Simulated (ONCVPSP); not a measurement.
What the settings do to the ONCV potential of actinium (Ac)

Base potential:

```
Element                 : Ac
Generator               : ONCVPSP 4.0.1
Type                    : optimised norm-conserving Vanderbilt (ONCV)
Functional              : PBEsol
Relativity              : scalar-relativistic
Frozen core             : [Xe] 4f14 5d10
Valence charge          : 11
Reference configuration : 6s2 6p6 6d1 7s1 7p1
Partial waves           : 6s+7s: rc 3.05 bohr, ncon 3, nbas 7, qcut 3.1 1/bohr, 2 projectors; 6p+7p: rc 2.90 bohr, ncon 4, nbas 8, qcut 4.8 1/bohr, 2 projectors; 6d: rc 3.00 bohr, ncon 5, nbas 8, qcut 3.4 1/bohr, 2 projectors, debl 3 Ha; f scattering state at 0.21 Ha: rc 2.60 bohr, ncon 4, nbas 8, qcut 4.3 1/bohr, 2 projectors, debl 1.6 Ha
Local potential         : polynomial inside 2.20 bohr (lpopt 5, dvloc0 6 Ha)
Core correction         : polynomial model core, fcfact 0.75
```

In the f channel the program set the typed energies aside and used -0.044, 1.556 Ha.

Cutoffs, loose and tight: the cutoffs (Ha) at which the residual kinetic energy of the hardest occupied pseudo-wave falls to 1 and 0.1 mHa per electron. They do not see the model core or the augmentation charge, which bear on the density cutoff. Test errors are all-electron minus pseudo excitation energies from the reference, over the configurations 6s2 6p6 6d1 7s2 7p0; 6s2 6p6 6d1 7s1 7p0; 6s2 6p6 6d1 7s0 7p0; 6s2 6p6 6d0 7s0 7p0. A dash means not determined; rows that change the core or the reference have their own tests.

For the base: The cutoffs count occupied waves only; projector 2 of the f channel, the hardest unoccupied one, needs 49 Ha at the loose tolerance.

A true bound ghost makes a file unfit for plane-wave use even where its test errors are small: the radial tests pick states by their node count and pass the ghost by.

| change | outcome | cutoff, loose | cutoff, tight | bound ghosts | GHOST(+) flags above zero | largest test error (meV) |
| --- | --- | --- | --- | --- | --- | --- |
| base | generated, projector energies reset by the program | 5.8 Ha | 8.3 Ha | none | none | -11 |
| local potential polynomial inside 2.20 bohr (lpopt 5, dvloc0 -2.5 Ha) | generated, projector energies reset by the program | 5.8 Ha | 8.3 Ha | none | s, p | -9.9 |
| local potential polynomial inside 2.20 bohr (lpopt 5, dvloc0 0 Ha) | generated, projector energies reset by the program | 5.8 Ha | 8.3 Ha | none | s | -10 |
| local potential polynomial inside 2.20 bohr (lpopt 5, dvloc0 1 Ha) | generated, projector energies reset by the program | 5.8 Ha | 8.3 Ha | none | none | -10 |
| local potential polynomial inside 2.20 bohr (lpopt 5, dvloc0 2.5 Ha) | generated, projector energies reset by the program | 5.8 Ha | 8.3 Ha | none | none | -10 |
| local potential polynomial inside 2.20 bohr (lpopt 5, dvloc0 4 Ha) | generated, projector energies reset by the program | 5.8 Ha | 8.3 Ha | none | none | -10 |
| local potential polynomial inside 2.20 bohr (lpopt 5, dvloc0 8 Ha) | generated, projector energies reset by the program | 5.8 Ha | 8.3 Ha | none | s | -11 |

(1) What comes out with this change to the base: local potential polynomial inside 2.20 bohr (lpopt 5, dvloc0 9.5 Ha)?

Results:

(1) outcome: generated, projector energies reset by the program; cutoff, loose: 5.8 Ha; cutoff, tight: 8.3 Ha; bound ghosts: p; GHOST(+) flags above zero: s, d; largest test error (meV): -11.

Reading the sweep of the dvloc0 (base included, trends over the rows without a ghost): The loose cutoff stays near 5.8 Ha. The median size of the test errors (rows with all tests solved) stays near 3.5 meV. Bound ghosts are found at 9.5 Ha.

Cost: 8 timed runs behind this needed 5 to 5.2 s of wall time each (median 5 s), on one thread (processor not recorded).
